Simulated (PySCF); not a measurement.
Ligand exchange on a metal centre used in film growth or etching (Zn NH2-N(CH3)2). Isolated molecules, 0 K electronic values unless said otherwise. One relaxed conformer stands for each flexible species; it need not be the lowest.

The HOMO from two functionals at the same geometries (PBE-D3(BJ)/def2-SVP), both in PySCF: PBE-D3(BJ)/def2-TZVP and TPSSh-D3(BJ)/def2-TZVP. 

```csv
species,PBE-D3(BJ)/def2-TZVP (eV),TPSSh-D3(BJ)/def2-TZVP (eV)
0 of 2 NH2 replaced by N(CH3)2 ([Zn(NH2)2]),-5.53,-6.09
1 of 2 NH2 replaced by N(CH3)2,-4.48,-5.01
2 of 2 NH2 replaced by N(CH3)2 ([Zn(N(CH3)2)2]),-4.51,-5.04
```

Over these rows, drawn at random from the members with no instability flagged (it was tested for open shells, ions and some series alone), PBE minus TPSSh-D3(BJ): mean +0.54 eV, from +0.53 eV to +0.56 eV.
